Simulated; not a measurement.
Reactions of `[SbH2][TeH]`.

Isolated molecules relaxed with PBE0-D4/def2-TZVP; ΔE leaves out vibrations. CCSD(T)/CBS is the MP2 limit (def2-TZVPP, def2-QZVPP) plus CCSD(T) − MP2 in def2-TZVPP, frozen cores. This one scheme is used for every species. Elements past krypton have def2 core potentials. For Sb, Se, Te outer-core shells are correlated without core-valence functions, which leaves a few kJ/mol of doubt a bond. Scalar relativity is left out up to krypton. One conformer a species, not always the lowest.

Q: Order these by ΔE at CCSD(T)/CBS, lowest first. (An estimate is asked.)
A. `[SbH2][TeH]` + `CC(=N)O` → `C/C(O)=[N]\[SbH2]` + H₂Te
B. `[SbH2][TeH]` + `CC[SeH]` → `CC([SeH])[TeH]` + `[SbH3]`
C. `[SbH2][TeH]` + `CBC` → `CB[CH2][SbH2]` + H₂Te
D. `[SbH2][TeH]` + `N=C[SiH3]` → `N=C([SiH3])[TeH]` + `[SbH3]`
E. `[SbH2][TeH]` + `C[SiH3]` → `C[SiH2][TeH]` + `[SbH3]`

A: E (+0.19 eV), C (+0.73 eV), D (+0.95 eV), A (+1.05 eV), B (+1.19 eV).

Largest T1 diagnostic: 0.015, for `C/C(O)=[N]\[SbH2]`.

Wall-clock times of runs on species here: PBE0-D4/def2-TZVP vibrational analysis (11 runs), 1.5 s to 7.9 min each. They ran on 2 to 4 threads of various AMD EPYC and Arm Neoverse processors (where recorded). Some shared hosts; development build.
